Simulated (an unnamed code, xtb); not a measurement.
## Ranking isomers of CH6FSi2−

11 gas-phase structures of CH6FSi2−, found in a search over its isomers (lower ones may exist). Each was relaxed with GFN2-xTB; where two conformers were screened, the lower at r2SCAN-D4/def2-SVPD is listed:

A. `F[SiH2][CH-][SiH3]`, a singlet
B. a singlet given by its coordinates
C. `F[SiH-]C[SiH3]`, a singlet
D. `C[SiH2][SiH-]F`, a singlet
E. `[CH2-][SiH2][SiH2]F`, a singlet
F. a singlet given by its coordinates
G. `C[SiH-][SiH2]F`, a singlet
H. `C[Si-](F)[SiH3]`, a singlet
I. `C[Si@H](F)[SiH2-]`, a singlet
J. `[CH2-][Si@H](F)[SiH3]`, a singlet
K. `F[SiH2]C[SiH2-]`, a singlet

F (Å):

```xyz
10

C    -0.5160   -2.3593    0.3067
F     1.9120   -3.5333    1.4846
Si    0.2074   -3.4972    1.5909
Si   -2.1522   -2.9244    1.1516
H     0.0510   -4.9343    1.3518
H     0.1950   -3.0222    2.9766
H    -0.3576   -2.6769   -0.7223
H    -0.2329   -1.3127    0.4015
H    -3.0212   -3.2965   -0.0091
H    -2.7985   -1.6251    1.5157
```

Close contacts (Å): C1–Si3 1.86, C1–Si4 1.93, F2–Si3 1.71, Si3–Si4 2.47, C1–H7 1.09, C1–H8 1.09, Si3–H5 1.47, Si3–H6 1.46, Si4–H9 1.50, Si4–H10 1.50.

B (Å):

```xyz
10

C    -0.8105   -0.9960    0.1700
F    -2.7104   -1.7962   -1.7694
Si   -1.1389   -2.2786   -1.2244
Si    0.4354   -2.1979    0.8744
H    -0.4283   -1.5946   -2.3714
H    -0.3982   -0.0123   -0.0724
H    -1.6455   -0.8465    0.8583
H     1.5123   -2.5767   -0.0491
H     1.2236   -1.6037    2.0279
H    -0.1682   -3.3866    1.4858
```

Close contacts (Å): C1–Si3 1.92, C1–Si4 1.87, F2–Si3 1.73, Si3–Si4 2.62, C1–H6 1.09, C1–H7 1.09, Si3–H5 1.51, Si4–H8 1.47, Si4–H9 1.52, Si4–H10 1.47.

Problem. Estimate their order in r2SCAN-D4/def2-SVPD energy at these geometries, lowest first.

Solution. Calculated order at r2SCAN-D4/def2-SVPD: I (0.0), K (7.7), A (7.8), G (9.8), C (10.0), D (10.5), H (10.6), F (13.0), B (18.0), J (23.2), E (28.4) kcal/mol. Less than 1 kcal/mol parts K and A; G and C; C and D; D and H, so the order within those pairs means little.

Energies above the lowest of each column, in kcal/mol; the last columns are at PBE-D3(BJ)/def2-SVPD geometries and were run for some of them only (a dash: not run or not comparable):

| structure | GFN2-xTB | HF/STO-3G | r2SCAN-D4/def2-SVPD | PBE-D3(BJ)/def2-SVPD | CCSD(T)/def2-SVPD + ΔMP2/def2-TZVPPD |
| --- | --- | --- | --- | --- | --- |
| I | 15.4 | 3.9 | 0.0 | 0.0 | 0.0 |
| K | 23.6 | 13.4 | 7.7 | 8.8 | 6.2 |
| A | 0.0 | 34.0 | 7.8 | 9.1 | – |
| G | 8.8 | 4.8 | 9.8 | 7.1 | 7.3 |
| C | 22.5 | 5.5 | 10.0 | 13.6 | – |
| D | 9.8 | 4.1 | 10.5 | – | – |
| H | 9.3 | 0.0 | 10.6 | – | – |
| F | 20.3 | 28.8 | 13.0 | – | – |
| B | 19.4 | 19.9 | 18.0 | – | – |
| J | 19.3 | 40.8 | 23.2 | – | – |
| E | 20.9 | 44.7 | 28.4 | – | – |

CCSD(T)/def2-SVPD + ΔMP2/def2-TZVPPD puts I lowest of those it was run on; GFN2-xTB picks A, HF/STO-3G picks H. Some further structures that were screened fall inside this span and aren't listed. Flexible structures stand in one conformer each, not always the lowest. Frequencies (PBE-D3(BJ)/def2-SVPD) were run for G, I, K alone. ΔMP2 is the change of the MP2 energy from the smaller to the larger basis.

Over these structures GFN2-xTB departs from r2SCAN-D4/def2-SVPD by 7.3 kcal/mol on average once a common shift is removed. The r2SCAN-D4/def2-SVPD energy: about 2.6 s on a shared host. (unnamed code, xtb 6.7.1.)

Hardware used for the timed runs behind this: 2 threads of Arm Neoverse V2. The machines were shared, and the unnamed code was a development build.
